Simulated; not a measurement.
# Worked example: Sn(CH3)3Cl + C2H3I → Sn(CH3)3I + C2H3Cl

Species: Sn(CH3)3Cl (trimethyltin chloride), singlet; C2H3I (vinyl iodide) `C=CI`, singlet; Sn(CH3)3I (iodotrimethylstannane), singlet; C2H3Cl `C=CCl`, singlet. The partners trade Cl for I: Sn–Cl and C–I bonds give way to Sn–I and C–Cl.

Shapes, held fixed at every level: PBE0-D4/def2-TZVP. Programs: an electronic-structure code. The zero-point and thermal change to 298 K, harmonic and unscaled (PBE0-D4/def2-TZVP), is +1.6 kJ/mol.

At CCSD(T)/def2-TZVPP; 1 Eh = 2625.50 kJ/mol:

```
   species  energy (Eh)
Sn(CH3)3Cl  -792.964351
     C2H3I  -374.980574
 Sn(CH3)3I  -630.377348
    C2H3Cl  -537.569288
```

Task: Work out ΔH(298 K) of the reaction at this level.

Result: 
1. Products less reactants: (-630.377348) + (-537.569288) − [(-792.964351) + (-374.980574)] = -0.001711 Eh = -4.5 kJ/mol.
2. With the thermal change: -4.5 + (+1.6) = -2.9 kJ/mol.

Other levels give -16.0 (MP2/def2-SVP) to -3.5 kJ/mol (CCSD/def2-TZVPP). No measured value is set beside it here. For atoms past krypton def2 sets carry core potentials with scalar relativity. Outer-core shells of I, Sn are correlated in most correlated rows, in sets that cover them unevenly. That is about zero within the method's error.

Cost: 28 timed runs behind this (inputs of 6 to 14 atoms) took 0.3 s to 4.2 min of wall time each (median 7.8 s), on 2 to 4 threads of various AMD EPYC, Arm Neoverse and Intel Xeon processors, plus one NVIDIA H100 GPU for 14 of the runs. The hosts and some GPUs were shared, so the times are rough. The program was a development build.
